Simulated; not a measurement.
Saddle point of C₂H₇InO, singlet (C₂H₇InO ([CH3][In]([CH3])[OH]) → C₂H₅In ([CH2][In][CH3]) + H₂O; bonds formed: O2–H4; bonds broken: In1–O2, C3–H4), PBE0-D4/def2-TZVP structure:

In1  (-0.209, 0.215, 0.538)
O2  (0.830, -0.110, -1.550)
C3  (0.549, 2.021, -0.104)
H4  (0.947, 0.939, -1.272)
C5  (-0.822, -1.745, 1.090)
H6  (0.622, -0.257, -2.477)
H7  (-0.280, 2.675, -0.402)
H8  (1.143, 2.530, 0.661)
H9  (-1.190, -1.772, 2.115)
H10  (0.026, -2.424, 0.985)
H11  (-1.615, -2.072, 0.415)
(Å)

Energies are electronic, without zero-point energy. Barriers and step energies count from the start structure reached by relaxing down the imaginary mode; all methods use the PBE0-D4 structures, on which another method's saddle can fall below an end. Basis: def2-TZVPP, with def2-QZVPP for the basis limit; cores frozen in the correlated methods. Filled d shells of the heavier atoms are correlated. Core potentials replace the inner electrons of the atoms past krypton. The def2 sets are not built for correlating such inner shells, so the correlated values are less sure here. B3LYP uses VWN-RPA correlation. Extrapolation: Hartree–Fock as exp(−7.88 √X), correlation as X^−2.97.

```
      method  barrier (eV)  step energy (eV)
       SPW92         1.857             1.921
      PBE-D4         2.020             1.980
     BLYP-D4         2.073             1.971
   r2SCAN-D4         2.180             2.126
      B97M-V             ?             2.142
     PBE0-D4         2.222             2.150
    B3LYP-D4             ?             2.114
  r2SCAN0-D4         2.304             2.224
    BHLYP-D4         2.469             2.311
CAM-B3LYP-D4         2.374             2.279
     wB97X-V         2.462             2.375
     wB97M-V         2.363             2.256
      B2PLYP         2.292             2.168
    PBE-QIDH         2.360             2.260
  RPA on PBE         2.304             2.134
          HF         2.870             2.596
         MP2             ?             2.144
        CCSD         2.440             2.257
     CCSD(T)         2.335             2.167
```

Task: Fill in the withheld barriers. (Judge from chemistry; the value comes from the calculation.)

Result: The calculation gives: MP2 2.273; B97M-V 2.270; B3LYP-D4 2.232 eV. Each is the energy of the saddle less that of the start structure, by the same method.

For comparison, the barrier by CCSD(T) at an estimated basis limit (MP2 extrapolated from triple and quadruple zeta, plus CCSD(T) − MP2 in triple zeta) is 2.338 eV.

No T1 diagnostic of these runs exceeds 0.016. The restricted Hartree–Fock reference is unstable towards an unrestricted one at one or more of these structures.

Labels in which every atom is bracketed show which atoms are joined, not bond orders.

For scale, one of the runs: CCSD(T)/def2-TZVPP, 241 basis functions, launched by `dft run in.yaml --threads 8 --pin off --events-out ev --progress --plain --max-ram 19148MiB`. Time: 2.4 min of wall clock on 8 CPU threads of an Arm Neoverse N1; the host was shared. Peak host memory: 5.2 GiB.
